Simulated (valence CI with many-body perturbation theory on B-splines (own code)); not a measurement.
Results of a calculation; reference values are marked as such.
Rf LXXII: magnetic and hyperfine properties of the levels

Level of theory: configuration interaction combined with many-body perturbation theory (CI+MBPT): five valence electrons over a frozen Dirac-Fock core [Ar] 3d10, a basis of 9 s, 9 p, 8 d, 6 f, 3 g, 1 h functions for each j, with the one-electron correlation potential Σ1 (screened to all orders), the two-electron term Σ2, the three-electron term Σ3, Breit, model QED; selected single and double excitations, second order for the rest (own B-spline code, finite nucleus).

No measured spectrum was set against this ion. As an estimate, large intervals hold to a few tenths of a per cent, small ones and those within an open d or f shell to about a per cent. Among the levels kept, up to 550 cm⁻¹ of a level comes from second order outside the variational space, and about a tenth of that is noise between levels of different J, which matters for small intervals.

A/g_I is the dipole constant over the nuclear g factor μ/I (μ in nuclear magnetons, uniformly magnetised nucleus), B/Q the quadrupole constant per barn. Both hold the static response of the core; the bare values leave it out. Large factors of s and p1/2 electrons are usually good to 5 to 10 %; those of open d and f shells near neutrality can be off by tens of per cent, and small factors of p3/2, d and f electrons come from cancelling terms and can be off by a factor of two or in sign, in half-filled shells by more. B is blank for J = 1/2, where it vanishes, and for nearly pure S terms. Energies count from the lowest level.

Levels are named by their leading jj configuration (3d3/2^4 stands for four electrons in 3d with j = 3/2), which in mixed levels can hold well under half, so a name can repeat and another be missing. Letters in brackets count levels of one name in rising energy.

| Level | E (× 10³ cm⁻¹) | g | A/g_I (MHz) | A/g_I bare | B/Q (MHz/b) | B/Q bare |
| --- | --- | --- | --- | --- | --- | --- |
| (4s^2 4p1/2^2 4p3/2) J=3/2 | 0.00 | 1.329 | 222000 | 213000 | 500000 | 489000 |
| (4s^2 4p1/2^2 4d3/2) J=3/2 | 2150.1 | 0.783 | 118000 | 119000 | 94400 | 93600 |
| (4s^2 4p1/2^2 4d5/2) J=5/2 | 3200.2 | 1.192 | 43700 | 44400 | 74900 | 73600 |
| (4s^2 4p1/2 4p3/2^2) J=3/2 | 4872.4 | 1.456 | -674000 | -662000 | 21000 | 20500 |
| (4s^2 4p1/2 4p3/2^2) J=5/2 | 4936.4 | 1.186 | 1120000 | 1090000 | -1890 | -1820 |
| (4s^2 4p1/2 4p3/2^2) J=1/2 | 5029.6 | 0.648 | 4710000 | 4600000 |  |  |
| (4s^2 4p1/2^2 4f5/2) J=5/2 | 5519.8 | 0.846 | 26800 | 29500 | 14100 | 11400 |
| (4s^2 4p1/2^2 4f7/2) J=7/2 | 5848.4 | 1.134 | 13800 | 15300 | 6100 | 1530 |
| (4s 4p1/2^2 4p3/2^2) J=5/2 | 6390.1 | 1.457 | 2530000 | 2460000 | 60000 | 58700 |
| (4s 4p1/2^2 4p3/2^2) J=1/2 | 6591.1 | 2.011 | 1.15e+07 | 1.12e+07 |  |  |
| (4s 4p1/2^2 4p3/2^2) J=3/2 | 6604.8 | 1.177 | -1980000 | -1930000 | -40000 | -39200 |
| (4s^2 4p1/2 4p3/2 4d3/2) J=5/2 [a] | 7005.2 | 0.959 | 839000 | 820000 | -45000 | -43400 |
| (4s^2 4p1/2 4p3/2 4d3/2) J=3/2 [a] | 7018.6 | 0.888 | 798000 | 781000 | -298000 | -291000 |
| (4s^2 4p1/2 4p3/2 4d3/2) J=1/2 [a] | 7018.8 | 0.191 | 2020000 | 1980000 |  |  |
| (4s^2 4p1/2 4p3/2 4d3/2) J=7/2 | 7077.4 | 1.009 | 818000 | 799000 | 582000 | 570000 |
| (4s^2 4p1/2 4p3/2 4d3/2) J=5/2 [b] | 7273.0 | 1.139 | -205000 | -200000 | 539000 | 527000 |
| (4s^2 4p1/2 4p3/2 4d3/2) J=3/2 [b] | 7306.2 | 1.186 | -8710 | -9980 | 41600 | 40000 |
| (4s^2 4p1/2 4p3/2 4d3/2) J=1/2 [b] | 7314.8 | 1.673 | 1760000 | 1710000 |  |  |
| (4s^2 4p1/2 4p3/2 4d5/2) J=7/2 [a] | 7952.5 | 1.304 | -400000 | -391000 | 544000 | 532000 |
| (4s^2 4p1/2 4p3/2 4d5/2) J=9/2 | 8029.8 | 1.176 | 622000 | 607000 | 569000 | 556000 |
| (4s^2 4p1/2 4p3/2 4d5/2) J=3/2 [a] | 8047.3 | 1.321 | -860000 | -838000 | -201000 | -197000 |
| (4s^2 4p1/2 4p3/2 4d5/2) J=5/2 [a] | 8072.5 | 1.104 | 925000 | 905000 | -365000 | -356000 |
| (4s^2 4p1/2 4p3/2 4d5/2) J=5/2 [b] | 8189.6 | 1.293 | -461000 | -450000 | -10200 | -9740 |
| (4s^2 4p1/2 4p3/2 4d5/2) J=7/2 [b] | 8213.7 | 1.134 | 753000 | 736000 | -44100 | -42700 |
| (4s^2 4p1/2 4p3/2 4d5/2) J=3/2 [b] | 8247.6 | 0.936 | 1490000 | 1460000 | 50300 | 49300 |
| (4s^2 4p1/2 4p3/2 4d5/2) J=1/2 | 8263.1 | 1.216 | -1560000 | -1520000 |  |  |
| (4s 4p1/2^2 4p3/2 4d3/2) J=5/2 [a] | 8514.5 | 1.239 | 1920000 | 1870000 | 170000 | 166000 |
| (4s 4p1/2^2 4p3/2 4d3/2) J=3/2 [a] | 8521.4 | 1.243 | 920000 | 895000 | 8510 | 7630 |
| (4s 4p1/2^2 4p3/2 4d3/2) J=1/2 [a] | 8526.7 | 2.284 | 6210000 | 6040000 |  |  |
| (4s 4p1/2^2 4p3/2 4d3/2) J=7/2 | 8587.1 | 1.216 | 1840000 | 1800000 | 573000 | 561000 |
| (4s 4p1/2^2 4p3/2 4d3/2) J=3/2 [b] | 8707.1 | 1.005 | 963000 | 940000 | -268000 | -261000 |
| (4s 4p1/2^2 4p3/2 4d3/2) J=5/2 [b] | 8767.4 | 0.924 | -872000 | -850000 | 341000 | 335000 |
| (4s 4p1/2^2 4p3/2 4d3/2) J=1/2 [b] | 8777.3 | 0.541 | 1960000 | 1920000 |  |  |
| (4s^2 4p1/2 4d3/2^2) J=5/2 | 9207.9 | 0.758 | 986000 | 966000 | 32500 | 31800 |
| (4s 4p1/2^2 4p3/2 4d5/2) J=9/2 | 9444.0 | 1.330 | 1420000 | 1380000 | 571000 | 558000 |
| (4s^2 4p1/2 4d3/2^2) J=1/2 | 9451.3 | 0.642 | 4700000 | 4590000 |  |  |
| (4s^2 4p1/2 4d3/2^2) J=3/2 | 9508.6 | 0.807 | -818000 | -795000 | -15500 | -15200 |
| (4s 4p1/2^2 4p3/2 4d5/2) J=5/2 [a] | 9570.6 | 1.363 | 2270000 | 2220000 | -289000 | -283000 |
| (4s 4p1/2^2 4p3/2 4d5/2) J=7/2 [a] | 9631.7 | 1.257 | 679000 | 663000 | 307000 | 300000 |
| (4s 4p1/2^2 4p3/2 4d5/2) J=3/2 [a] | 9653.1 | 1.109 | -1430000 | -1390000 | -282000 | -276000 |

Cost: the run behind this took 4.1 min of wall time on one thread of Arm Neoverse V1. The host was shared with other jobs, which can slow a run.
